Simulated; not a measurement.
Reactions of `[SiH3][O][GeH2][SiH3]`.

Calculated with an electronic-structure code (gas phase, PBE0-D4/def2-TZVP geometries, no zero-point term in ΔE). CCSD(T)/CBS adds triple-zeta CCSD(T) − MP2 to the extrapolated MP2 energy (def2 sets, frozen cores). This one scheme is used for every species. Elements past krypton have def2 core potentials. For Ga, Ge, In outer-core shells are correlated without core-valence functions, which leaves a few kJ/mol of doubt a bond. Scalar relativity is left out up to krypton. One conformer a species, not always the lowest.

Question: Order these by ΔE at CCSD(T)/CBS, lowest first. (An estimate is asked.)
A. `[SiH3][O][GeH2][SiH3]` + `[OH][In]([SH])[O][SiH3]` → `[SiH3][O][In]([SH])[O][SiH3]` + `[SiH3][O][GeH3]`
B. `[SiH3][O][GeH2][SiH3]` + `[SiH3][GaH][SH]` → `[SiH3][S][GaH][SiH3]` + `[SiH3][O][GeH3]`
C. `[SiH3][O][GeH2][SiH3]` + `F[CH2][AlH][SiH3]` → `[F][GeH2][O][SiH3]` + `[SiH3][CH2][AlH][SiH3]`
D. `[SiH3][O][GeH2][SiH3]` + `O[SiH2]O[SiH2]F` → `O[SiH2]O[SiH2][SiH3]` + `[F][GeH2][O][SiH3]`
E. `[SiH3][O][GeH2][SiH3]` + `C=C=C(N)F` → `C=C=C(F)N[SiH3]` + `[OH][GeH2][SiH3]`
F. `[SiH3][O][GeH2][SiH3]` + `NCCN` → `N[CH2][GeH2][SiH3]` + `NCO[SiH3]`
G. `[SiH3][O][GeH2][SiH3]` + H–F → `[F][GeH2][SiH3]` + `O[SiH3]`

Answer: C (-1.93 eV), A (-0.90 eV), B (-0.47 eV), G (-0.11 eV), E (+0.55 eV), F (+0.85 eV), D (+1.06 eV).

Largest T1 diagnostic: 0.016, for `[OH][In]([SH])[O][SiH3]`.

Wall-clock times of runs on species here (2 to 13 atoms): PBE0-D4/def2-TZVP relaxation (20 runs), 0.76 to 87 s each on 2 to 4 threads, plus one NVIDIA H100 GPU for one of the runs; PBE0-D4/def2-TZVP vibrational analysis (14 runs), 1.2 s to 2.8 min each on 2 to 4 threads. They ran on various AMD EPYC, Arm Neoverse and Intel Xeon processors (where recorded). Some hosts and some GPUs were shared, so the times are rough. The program was a development build.
